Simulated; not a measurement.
S, configuration [Ne] 3s1 3p4 4p1 (not the ground configuration). All-electron calculation, scalar-relativistic Kohn-Sham, PW91, spin-polarised, spherical densities, finite nucleus; open shells are filled with parallel spins first; Fermi nuclear charge, rms radius 3.2611 fm. Program: a radial shooting solver on a logarithmic mesh with Libxc functionals.

Normalised radial functions P(r) = r R(r), r in bohr:

| r | 2s down | 3s up | 3p up |
|---|---|---|---|
| 0.008475 | 0.2574 | 0.0843 | 0.0027 |
| 0.01121 | 0.3248 | 0.1063 | 0.0046 |
| 0.01496 | 0.4060 | 0.1328 | 0.0079 |
| 0.01979 | 0.4936 | 0.1614 | 0.0133 |
| 0.02639 | 0.5853 | 0.1912 | 0.0224 |
| 0.03492 | 0.6621 | 0.2159 | 0.0365 |
| 0.04658 | 0.7050 | 0.2291 | 0.0591 |
| 0.06163 | 0.6793 | 0.2191 | 0.0920 |
| 0.08154 | 0.5493 | 0.1738 | 0.1381 |
| 0.1088 | 0.2730 | 0.0793 | 0.1999 |
| 0.1439 | -0.1405 | -0.0601 | 0.2689 |
| 0.1919 | -0.6648 | -0.2315 | 0.3347 |
| 0.2539 | -1.1539 | -0.3759 | 0.3679 |
| 0.3387 | -1.4680 | -0.4249 | 0.3343 |
| 0.4481 | -1.4643 | -0.3079 | 0.2050 |
| 0.5929 | -1.1614 | -0.0148 | -0.0255 |
| 0.7908 | -0.6996 | 0.3908 | -0.3297 |
| 1.046 | -0.3130 | 0.7339 | -0.6107 |
| 1.396 | -0.0921 | 0.8710 | -0.7766 |
| 1.847 | -0.0172 | 0.7369 | -0.7421 |
| 2.463 | -0.0016 | 0.4439 | -0.5378 |
| 3.259 | -0.0001 | 0.1892 | -0.2947 |
| 4.312 | 0.0000 | 0.0531 | -0.1164 |
| 5.751 | 0.0000 | 0.0088 | -0.0314 |
| 7.609 | 0.0000 | 0.0008 | -0.0055 |
| 10.15 | 0.0000 | 0.0000 | -0.0005 |
| 13.43 | 0.0000 | 0.0000 | 0.0000 |
| 17.91 | 0.0000 | 0.0000 | 0.0000 |
| 23.7 | 0.0000 | 0.0000 | 0.0000 |

2s down: eigenvalue -219.93 eV, 1 radial node at r = 0.132 bohr, <r> = 0.479 bohr, 90 % of the charge inside 0.750 bohr. 3s up: eigenvalue -25.463 eV, 2 radial nodes at r = 0.129, 0.600 bohr, <r> = 1.62 bohr, 90 % of the charge inside 2.42 bohr. 3p up: eigenvalue -14.432 eV, 1 radial node at r = 0.577 bohr, <r> = 1.85 bohr, 90 % of the charge inside 2.85 bohr.

Empty levels of this run are not shown, since the potential may be unsettled where no density lies.

The calculation behind this took 0.19 s of wall time on one thread of Arm Neoverse V2. The host was shared with other jobs, which can slow a run.
